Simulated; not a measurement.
Two isomers of C2H8BFSi: A = `B[SiH](C)CF`, B = `CC([SiH3])BF`.

Isolated molecules relaxed with PBE0-D4/def2-TZVP; ΔE leaves out vibrations. CCSD(T)/CBS is the MP2 limit (def2-TZVPP, def2-QZVPP) plus CCSD(T) − MP2 in def2-TZVPP, frozen cores. Functionals use def2-TZVPP. B3LYP here is the variant with VWN-RPA as its local correlation; programs differ in this. One conformer a species, not always the lowest.

A:

```xyz
13

B     0.3106    2.0249   -0.1299
Si    0.3708    0.0226   -0.2996
C    -1.1065   -0.7487   -1.1552
C     0.6293   -0.7975    1.3961
F    -0.4646   -0.5158    2.2200
H    -0.3144    2.7119   -0.8852
H     0.9537    2.5862    0.7093
H     1.6222   -0.2579   -1.0793
H    -1.2779   -0.2852   -2.1292
H    -2.0076   -0.6115   -0.5527
H    -0.9615   -1.8207   -1.3069
H     1.5300   -0.4216    1.8921
H     0.7157   -1.8867    1.3206
```

B:

```xyz
13

C    -1.510   -0.101    0.126
C    -0.126    0.305   -0.396
Si    1.078    0.444    1.060
B     0.499   -0.678   -1.411
F     1.399   -0.249   -2.291
H    -1.494   -1.116    0.531
H    -1.860    0.564    0.920
H    -2.257   -0.081   -0.670
H    -0.134    1.318   -0.822
H     0.514    1.404    2.047
H     1.234   -0.877    1.727
H     2.412    0.920    0.614
H     0.246   -1.853   -1.435
```

(1) Which isomer does CCSD(T)/CBS put lower? Give the gap. (Estimate.)

(2) Give E(B) − E(A) in kJ/mol with LDA (SPW92), r2SCAN-D4, MP2/def2-TZVPP, CCSD(T)/def2-SVP, ωB97M-V, B3LYP-D4, CCSD/def2-TZVPP. (An estimate is asked.)

(3) Does the order hold for the free energy at 298.15 K (harmonic terms from PBE0-D4)? (Estimate.)

Largest T1 diagnostic: 0.012.

Answers

(1) The calculation gave: B, by 251.3 kJ/mol.

(2) The calculation gave: LDA (SPW92) -259.8, r2SCAN-D4 -248.9, MP2/def2-TZVPP -266.9, CCSD(T)/def2-SVP -276.4, ωB97M-V -251.1, B3LYP-D4 -244.3, CCSD/def2-TZVPP -251.5. None reverses the order clearly.

(3) The program gave: Yes: G(B) − G(A) = -247.4 kJ/mol, for one conformer each.

At CCSD(T), def2-SVP lies −25.2 kJ/mol from the extrapolated value and def2-TZVPP −2.0 kJ/mol. From PBE to PBE0 (25 % exact exchange), in def2-TZVPP and without D4, E(B) − E(A) moves by −5.2 kJ/mol.

Wall-clock times of runs on species here (13 atoms): PBE0-D4/def2-TZVPP single point (2 runs), 3.2 to 3.6 s each; B3LYP-D4/def2-TZVPP single point (2 runs), 4.5 to 6 s each; B97M-V/def2-TZVPP single point (2 runs), 6 to 11 s each; wB97M-V/def2-TZVPP single point (2 runs), 8.5 to 14 s each; PBE0-D4/def2-TZVP relaxation (2 runs), 30 to 51 s each; PBE0-D4/def2-TZVP vibrational analysis (2 runs), 2.5 to 3.7 min each. They ran on 4 threads of Arm Neoverse V1 or Intel Xeon 6975P-C (where recorded). Some hosts were shared, so the times are rough. The program was a development build.
